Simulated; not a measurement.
Results of a calculation; reference values are marked as such.
Removal energies from the livermorium ion Lv23+, [Hg] 5f(5/2: 6, 7/2: 6) 6p(1/2: 1, 3/2: 0), by Delta-SCF beside the eigenvalue of the level emptied. Level of theory: Dirac Kohn-Sham, BLYP, spin-unpolarised, spherical densities, finite nucleus; Fermi nuclear charge, rms radius of each element as measured or else 0.836 A^(1/3) + 0.57 fm (a radial shooting solver on a logarithmic mesh with Libxc functionals). Sub-shells are occupied by j as written (lower j first in brackets).

6p1/2: final configuration [Hg] 5f(5/2: 6, 7/2: 6); Delta-SCF (eV) 607.33; -eigenvalue (eV) 593.38
5f7/2: final configuration [Hg] 5f(5/2: 6, 7/2: 5) 6p(1/2: 1, 3/2: 0); Delta-SCF (eV) 612.59; -eigenvalue (eV) 594.77
5f5/2: final configuration [Hg] 5f(5/2: 5, 7/2: 6) 6p(1/2: 1, 3/2: 0); Delta-SCF (eV) 622.62; -eigenvalue (eV) 604.57
6s1/2: final configuration [Xe] 4f14 5d10 5f(5/2: 6, 7/2: 6) 6s1 6p(1/2: 1, 3/2: 0); Delta-SCF (eV) 656.66; -eigenvalue (eV) 642.29

Run times: 5 timed runs behind this took 0.16 to 0.17 s of wall time each (median 0.17 s), on one thread (processor not recorded).
